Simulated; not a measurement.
Values are calculated unless marked as measured or tabulated.
All-electron atom: Sr XXVIII in [Ne] 3s1 (the NIST ground configuration).

Code: a radial shooting solver on a logarithmic mesh with Libxc functionals. Model: scalar-relativistic Kohn-Sham, BLYP, spin-unpolarised, spherical densities, point nucleus.

Energy parts (hartree):
| part | energy |
|---|---|
| total | -2665.10378 |
| kinetic | 2744.47223 |
| electron-nucleus | -5744.41053 |
| Hartree | 399.49001 |
| exchange-correlation | -64.65549 |

Orbitals (lengths in bohr, moments of r in powers of bohr; <r^-3> diverges for s and p1/2):
orbital  occ.  eigenvalue (hartree)  <r^-3>
1s          2             -635.8339       -
2s          2             -126.5397       -
2p          6             -118.2528    1871
3s          1             -50.08264       -

The highest occupied level is 3s at -1362.8 eV. The density falls to 0.001 e/bohr^3 at r = 0.98 bohr. For comparison, the ionisation energy in NIST's Atomic Spectra Database is 1387.2 eV (semi-empirical). In exact Kohn-Sham theory the highest level is minus the ionisation energy, but local and semilocal functionals leave it too shallow, through self-interaction and a potential that decays too fast; potentials with the right tail come closer.

Beside tabulated values, note that spin-unpolarised runs miss the spin-polarisation part of the exchange energy of open shells.

Time and hardware: the run behind this took 0.07 s (wall time) on one thread (processor not recorded).
